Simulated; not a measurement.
Question: Charge is removed step by step from the 6s level of neutral tungsten, starting from [Xe] 4f14 5d4 6s2. All-electron calculation, scalar-relativistic Kohn-Sham, LDA (Slater exchange, Perdew-Wang correlation), spin-unpolarised, spherical densities, finite nucleus; Fermi nuclear charge, rms radius 5.3658 fm. Program: a radial shooting solver on a logarithmic mesh with Libxc functionals. At the starting occupation the eigenvalue is -5.901 eV. Estimate the energy to remove one whole electron from this level, the eigenvalue at the end, and how far E(n) bends from a straight line.

Answer: Delta-SCF 9.122 eV; final eigenvalue -12.475 eV; the deviation from the straight line is -0.822 eV at 0.5 electron removed, the largest on the grid computed. Slater's transition state (half an electron removed) gives 9.094 eV. Integrating minus the eigenvalue over the occupation (Janak's theorem) gives 9.125 eV. In this scalar-relativistic scheme the density is built from large components alone, so the theorem holds only approximately. The mean slope of the eigenvalue, de/dn, is 6.57 eV per electron. Ionisation energy of W in the NIST Atomic Spectra Database: 7.864 eV (measured).

Beside tabulated values, note that spin-unpolarised runs miss the spin-polarisation part of the exchange energy of open shells.

Run times: 5 timed runs behind this took 0.21 s of wall time each, on one thread (processor not recorded).
